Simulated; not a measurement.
Task: The mean radii <r> (bohr) of the occupied orbitals of an atom or ion are listed with their occupations. All-electron calculation, scalar-relativistic Kohn-Sham, PBEsol, spin-polarised, spherical densities, finite nucleus; Fermi nuclear charge, rms radius of each element as measured or else 0.836 A^(1/3) + 0.57 fm. Program: a radial shooting solver on a logarithmic mesh with Libxc functionals.

| orbital | occ. | <r> |
|---|---|---|
| 1s up | 1 | 0.009302 |
| 1s down | 1 | 0.009302 |
| 2s up | 1 | 0.03911 |
| 2s down | 1 | 0.03911 |
| 2p up | 3 | 0.04013 |
| 2p down | 3 | 0.04013 |
| 3s up | 1 | 0.1025 |
| 3s down | 1 | 0.1025 |
| 3p up | 3 | 0.1132 |
| 3p down | 3 | 0.1132 |
| 3d up | 5 | 0.1048 |
| 3d down | 5 | 0.1048 |
| 4s up | 1 | 0.2186 |
| 4s down | 1 | 0.2186 |
| 4p up | 3 | 0.2479 |
| 4p down | 3 | 0.2479 |
| 4d up | 5 | 0.2563 |
| 4d down | 5 | 0.2563 |
| 4f up | 7 | 0.2425 |
| 4f down | 7 | 0.2425 |
| 5s up | 1 | 0.4292 |
| 5s down | 1 | 0.4292 |
| 5p up | 3 | 0.5004 |
| 5p down | 3 | 0.5004 |
| 5d up | 5 | 0.5624 |
| 5d down | 5 | 0.5623 |
| 6s up | 1 | 0.8614 |
| 6s down | 1 | 0.8615 |
| 5f up | 7 | 0.6558 |
| 5f down | 7 | 0.6558 |
| 6p up | 3 | 1.077 |
| 6p down | 3 | 1.076 |
| 6d up | 5 | 1.478 |
| 6d down | 5 | 1.461 |
| 7s up | 1 | 2.071 |
| 7s down | 1 | 2.034 |
| 7p up | 3 | 3.223 |

Name the element and its charge. Open shells, if any, are filled with parallel spins first.

Result: Z = 115, moscovium, charge 0: Mc in [Rn] 5f14 6d10 7s2 7p3. The 1s radius gives Z: for a bare nucleus <r> = (2 gamma + 1)/(2Z) with gamma = sqrt(1 - (Z/c)^2), 0.009077 bohr for Z = 115, and screening makes it slightly larger (0.009302 here). The occupations add up to 115, and the charge is Z minus that.

Timing: the run behind this needed 0.5 s on one thread (processor not recorded).
